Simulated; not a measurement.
Reaction (substitution at a C–C bond): `OC(F)(CF)CF` + `N=CO` → `O/C=N/CF` + `OC(F)CF`

Computed with an electronic-structure code on PBE0-D4/def2-TZVP structures; ΔE is electronic, products minus reactants. CBS: MP2 limit from def2 TZ/QZ plus the TZ coupled-cluster correction, frozen cores. This one scheme is used for every species. DFT in def2-TZVPP. B3LYP here is the variant with VWN-RPA as its local correlation; programs differ in this. HSE06 is defined as in plane-wave codes. One conformer a species, not always the lowest.

| level | ΔE (kJ/mol) | difference from CCSD(T)/CBS |
| --- | --- | --- |
| LDA (SPW92) | 8.7 | -9.1 |
| PBE-D4 | 6.9 | -10.9 |
| revPBE-D4 | 7.7 | -10.1 |
| BLYP-D4 | 6.7 | -11.1 |
| r2SCAN-D4 | 12.8 | -5.0 |
| B97M-V | 15.9 | -1.9 |
| PBE0-D4 | 10.0 | -7.8 |
| B3LYP-D4 | 9.1 | -8.7 |
| r2SCANh-D4 | 13.3 | -4.5 |
| r2SCAN0-D4 | 13.7 | -4.1 |
| HSE06-D4 | 9.7 | -8.1 |
| CAM-B3LYP-D4 | 11.4 | -6.4 |
| ωB97X-V | 14.4 | -3.4 |
| ωB97M-V | 16.8 | -1.0 |
| B2PLYP | 10.2 | -7.6 |
| revPBE | 2.6 | -15.2 |
| BLYP | 2.3 | -15.5 |
| r2SCAN | 12.2 | -5.6 |
| B3LYP | 5.8 | -12.0 |
| r2SCANh | 12.6 | -5.2 |
| r2SCAN0 | 13.0 | -4.8 |
| HSE06 | 8.0 | -9.8 |
| BHLYP | 9.4 | -8.4 |
| CAM-B3LYP | 9.5 | -8.3 |
| LC-ωPBE | 11.3 | -6.5 |
| RPA@PBE/def2-TZVPP | 18.4 | 0.6 |
| HF/def2-SVP | 8.2 | -9.6 |
| MP2/def2-SVP | 17.3 | -0.5 |
| CCSD/def2-SVP | 17.0 | -0.8 |
| CCSD(T)/def2-SVP | 17.6 | -0.2 |
| HF/def2-TZVPP | 10.5 | -7.3 |
| MP2/def2-TZVPP | 16.1 | -1.7 |
| SCS-MP2/def2-TZVPP | 14.6 | -3.2 |
| CCSD/def2-TZVPP | 16.7 | -1.1 |
| CCSD(T)/def2-TZVPP | 16.9 | -0.9 |
| HF/def2-QZVPP | 10.4 | -7.4 |
| MP2/def2-QZVPP | 16.6 | -1.2 |
| HF/CBS(def2) | 10.4 | -7.4 |
| MP2/CBS(def2) | 17.0 | -0.8 |
| CCSD/CBS(def2) | 17.7 | -0.1 |
| CCSD(T)/CBS | 17.8 | 0 |

Problem. What do rigid-rotor, harmonic-oscillator terms from PBE0-D4/def2-TZVP frequencies (298.15 K, 1 bar) make of the CCSD(T)/CBS value? (Best estimate.)

Solution. The program gave: ΔZPE = +2.7 kJ/mol, ΔH = +19.7 kJ/mol, ΔS = 4 J/(mol·K), ΔG = +18.5 kJ/mol.

Largest T1 diagnostic among the species: 0.014.

The D4 term adds +3.3 kJ/mol with B3LYP and +1.8 kJ/mol with PBE0; it sums over pairs of atoms, weighted by their polarisabilities, and B3LYP, whose exchange is more repulsive, gets the larger term. From PBE to PBE0 (25 % exact exchange), in def2-TZVPP and without D4, ΔE moves by +3.4 kJ/mol.

CCSD(T)/CBS has its own doubt, a few kJ/mol and more with outer-core shells, so smaller differences from it don't rank the levels.

Wall times of runs on species here (6 to 12 atoms): revPBE-D4/def2-TZVPP single point (4 runs), 0.75 to 2.3 s each on 2 to 4 threads; PBE0-D4/def2-TZVPP single point (4 runs), 0.85 to 3.2 s each on 2 to 4 threads; r2SCAN-D4/def2-TZVPP single point (4 runs), 1.8 to 5.5 s each on 2 to 4 threads; wB97X-V/def2-TZVPP single point (4 runs), 2.7 to 9 s each on 2 to 4 threads; MP2/def2-QZVPP single point (3 runs), 20 to 29 s each on 2 to 4 threads; CCSD(T)/def2-QZVPP single point, 9.2 min on 2 threads. They ran on Arm Neoverse V1 or Arm Neoverse V2. The hosts were shared, so the times are rough. The program was a development build.
